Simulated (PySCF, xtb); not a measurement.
In(Cl)(OH)2(NH3) (ClH5InNO2), SMILES N.[OH][In]([OH])[Cl] (of its parts, which are bonded in the computed structure), neutral, multiplicity 1. Other conformers were not sampled.

Harmonic wavenumbers (cm⁻¹) from GFN2-xTB (xtb) at its own minimum, in rising order: 53, 67, 86, 94, 115, 122, 203, 228, 279, 301, 394, 411, 425, 452, 696, 722, 1138, 1475, 1484, 3387, 3404, 3410, 3644, 3667.

Task: What does B3LYP-D3(BJ)/def2-SVP run with PySCF give at its own minimum? (The exact figures need the calculation; the answer reports its results.)

Result: 49, 65, 103, 116, 140, 159, 163, 206, 341, 343, 566, 575, 589, 604, 793, 815, 1140, 1613, 1623, 3457, 3581, 3595, 3826, 3844. Paired by order, the mean absolute difference is 91 cm⁻¹ and the zero-point energies are 37.5 and 40.5 kcal/mol.
